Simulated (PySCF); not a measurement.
## A series of derivatives of [SiH3][SiH3]

Parent skeleton `[SiH3:1][SiH3:2]`; one hydrogen on atom 1 is replaced by X. Hydrogens on one atom are averaged.

[PySCF 2.14.0 with density-fitted response routines: shieldings: GIAO PBE0/pcSseg-1; PBE0-D3(BJ)/def2-SVP geometry; one conformer; non-relativistic; no solvent; rapidly exchanging positions averaged]

δ = σ(ref) − σ, references computed at the same level: TMS for $^{29}$Si, $^{1}$H.

Parent (X = H): Si1 -107.7, Si2 -107.7, H(Si1) 3.57, H(Si2) 3.57 ppm. Effects are Δδ = δ(X) − δ(H), positive for deshielding.

Q: Order these by the shift of H(Si1), most shielded first.
A. X = nPr
B. X = propynyl
C. X = OCH3
D. X = N-pyrrolidinyl
E. X = COCH3

A: A (+0.37 ppm), E (+0.54 ppm), B (+0.69 ppm), D (+1.32 ppm), C (+1.54 ppm).

Q: Order these by the shift of Si2, most shielded first.
A. X = NH2
B. X = nPr
C. X = propynyl

A: B (-1.9 ppm), A (+0.1 ppm), C (+3.7 ppm).

Run times: 8 timed runs behind this (PBE0/pcSseg-1 NMR shielding; inputs of 8 to 20 atoms) took 5 to 35 s of wall time each (median 14 s), on one thread of various Arm Neoverse and Intel Xeon processors (where recorded). Some hosts were shared with other jobs.
